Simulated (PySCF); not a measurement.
**AlAsH4O2**

The system: AlAsH4O2, a small molecule; neutral, singlet. The structure, one conformer, was relaxed in the gas phase by PBE0-D3(BJ)/def2-SVP. No frequency run checks that it is a minimum.

SMILES: [OH][Al]([OH])[AsH2]

```tsv
atom	x (Å)	y (Å)	z (Å)
O1	1.232	0.389	1.328
Al2	0.127	-0.262	0.211
O3	0.332	-1.762	-0.564
As4	-1.906	0.953	-0.217
H5	2.056	0.024	1.650
H6	1.055	-2.385	-0.491
H7	-1.719	0.747	-1.718
H8	-1.131	2.267	-0.227
```

Shieldings: GIAO PBE0/pcSseg-2. Shifts are against computed references at the same level: H TMS (σ 31.24 ppm). Core levels by delta-SCF with SCAN, pcX-2 on the ionised atom and pcseg-1 elsewhere, spin-free X2C (2p3/2 is the spin-free 2p value less a third of a first-order spin-orbit splitting); from the vacuum level, for chosen atoms.

**Question.** Give the shieldings and core levels atom by atom.

**Answer.** 
| atoms | bonded to | σ (ppm) | δ (ppm) | core level (eV) |
| --- | --- | --- | --- | --- |
| O1 | 1 Al + 1 H | 280.4 | - | 1s 537.97 |
| Al2 | 1 As + 2 O | 419.4 | - | 2p3/2 80.50 |
| O3 | 1 Al + 1 H | 280.4 | - | 1s 537.97 |
| As4 | 1 Al + 2 H | 2121.5 | - | - |
| H5 H6 | 1 O | 29.74 | 1.50 | - |
| H7 | 1 As | 30.10 | 1.14 | - |
| H8 | 1 As | 30.11 | 1.13 | - |

Values are those of this one static structure; atoms that internal rotation interchanges would show their mean in an NMR spectrum.

**Question.** By CAM-B3LYP/def2-SVPD (TDDFT singlets, Tamm-Dancoff triplets, ionisation by delta-SCF), where does absorption start, and what does vertical ionisation take?

**Answer.** The lowest singlet lies at 5.84 eV (f 0.143), the lowest triplet at 5.21 eV; vertical ionisation takes 9.68 eV.

Shieldings and excitations lack spin-orbit coupling, which matters at and next to atoms heavier than Zn.

The 3 runs behind this took 2 min in all, one thread each of Arm Neoverse N1 on a shared host, launched as `OMP_NUM_THREADS=1 python cluster_run.py task.json out`.
